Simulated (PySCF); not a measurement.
Order these species by their calculated properties.

Each SMILES stands for a single optimised conformer of the isolated species (atoms past krypton carry core potentials, spin–orbit coupling is left out); the electronic structure was computed with PySCF and density fitting.

The conformers computed, where there is a choice (atom-mapped SMILES and torsion angles):
- `[Cl:1][Si:2]([Cl:3])([Cl:4])[c:5]1[cH:6][cH:7][cH:8][c:9]2[cH:10][cH:11][cH:12][cH:13][c:14]12`: Cl1–Si2–C5–C6 1°
- `[CH3:1][O:2][GaH:3][CH3:4]`: C1–O2–Ga3–C4 180°
- `[F:1][C:2]([F:3])([F:4])[CH2:5][Br:6]`: F1–C2–C5–Br6 61°
- `[CH2:1]=[CH:2][CH2:3][P@@H+:4]([CH3:5])[CH2:6][CH2:7][C:8]#[N:9]`: C1–C2–C3–P4 109°, C2–C3–P4–C5 175°, C3–P4–C6–C7 -178°, P4–C6–C7–C8 -46°
- `[CH2:1]=[C:2]([NH:3][C:4]([CH3:5])=[O:6])[Se:7][CH3:8]`: C1–C2–N3–C4 159°, C2–N3–C4–C5 -173°, C1–C2–Se7–C8 132°

Task: Rank by smallest rotational constant, lowest first (PBE0-D3(BJ)/def2-SVP).
A. `[CH3][Mg][NH2]`
B. `C[CH](C)[BiH2]`
C. `C[O][GaH][CH3]`
D. `c1cocc1C#N`
E. `[OH][Au]<-[P](F)(F)F`
F. `[CH3][Ge]([CH3])([GeH3])[GeH3]`
G. `Cl[Si](Cl)(Cl)c1cccc2ccccc12`
H. `FC(F)(F)CBr`

Result: G (0.268 GHz), F (0.596 GHz), E (0.814 GHz), H (1.148 GHz), B (1.522 GHz), D (1.609 GHz), C (2.298 GHz), A (3.676 GHz).

Task: Rank by HOMO–LUMO gap, lowest first (CAM-B3LYP/def2-SVPD at PBE0-D3(BJ)/def2-SVP geometries).
A. `C[CH](C)[BiH2]`
B. `FC(F)(F)CBr`
C. `S=c1ccocc1`
D. `C=CC[P@@H+](C)CCC#N`
E. `[NH2][Ti]([Cl])([Cl])[Cl]`

Result: C (6.23 eV), E (7.71 eV), A (8.40 eV), D (9.85 eV), B (10.18 eV).

Task: By how much do the two ends of that ranking differ?

Result: By 3.95 eV, between `FC(F)(F)CBr` and `S=c1ccocc1`.

Task: Rank by dipole moment, lowest first (CAM-B3LYP/def2-SVPD at PBE0-D3(BJ)/def2-SVP geometries).
A. `C=C(NC(C)=O)[Se]C`
B. `[H][Bi]([H])[CH](C)C`
C. `S=c1ccocc1`
D. `BrCC(F)(F)F`
E. `[OH][Au]<-[P](F)(F)F`

Result: B (1.01 D), D (1.89 D), E (2.94 D), A (3.81 D), C (4.60 D).

Task: By how much do the two ends of that ranking differ?

Result: By 3.59 D, between `S=c1ccocc1` and `[H][Bi]([H])[CH](C)C`.

Task: Rank by lowest singlet excitation, lowest first (TDDFT CAM-B3LYP/def2-SVPD at PBE0-D3(BJ)/def2-SVP geometries).
A. `S=c1ccocc1`
B. `C=CC[P@@H+](C)CCC#N`
C. `[NH2][Ti]([Cl])([Cl])[Cl]`
D. `FC(F)(F)CBr`
E. `[OH][Au]<-[P](F)(F)F`
F. `C=C(NC(C)=O)[Se]C`
G. `[H][Bi]([H])[CH](C)C`

Result: A (2.54 eV), C (3.63 eV), F (4.48 eV), E (5.18 eV), G (5.44 eV), D (6.17 eV), B (7.11 eV).

Task: Give the two extremes of that set as wavelengths.

Result: `S=c1ccocc1`: 487 nm; `C=CC[P@@H+](C)CCC#N`: 174 nm.

Task: Rank by lowest triplet excitation (Tamm–Dancoff), lowest first (TDA CAM-B3LYP/def2-SVPD at PBE0-D3(BJ)/def2-SVP geometries).
A. `[OH][Au]<-[P](F)(F)F`
B. `S=c1ccocc1`
C. `[BiH2][CH](C)C`
D. `C=CC[P@@H+](C)CCC#N`
E. `FC(F)(F)CBr`
F. `[NH2][Ti]([Cl])([Cl])[Cl]`

Result: B (2.20 eV), F (3.49 eV), D (4.26 eV), C (4.41 eV), A (5.00 eV), E (5.46 eV).

Task: Give the two extremes of that set in kJ/mol.

Result: `S=c1ccocc1`: 212 kJ/mol; `FC(F)(F)CBr`: 527 kJ/mol.

Task: Rank by static isotropic polarisability, highest first (CAM-B3LYP/def2-SVPD at PBE0-D3(BJ)/def2-SVP geometries).
A. `C=CC[P@@H+](C)CCC#N`
B. `[NH2][Ti]([Cl])([Cl])[Cl]`
C. `FC(F)(F)CBr`
D. `C[CH](C)[BiH2]`

Result: A (103.1 au), D (90.6 au), B (88.6 au), C (48.9 au).

Task: Give the two extremes of that set as polarisability volumes in Å³.

Result: `FC(F)(F)CBr`: 7.25 Å³; `C=CC[P@@H+](C)CCC#N`: 15.28 Å³.

Wall time of the runs: PBE0-D3(BJ)/def2-SVP geometry optimisation (8 runs, 7 to 21 atoms), 12 s to 7 min each; TDDFT CAM-B3LYP/def2-SVPD (7 runs, 7 to 22 atoms), 30 s to 9.6 min each. They ran on one thread of various AMD EPYC, Arm Neoverse and Intel Xeon processors (where recorded). Each time covers all that its run computed. Some hosts were shared with other jobs.
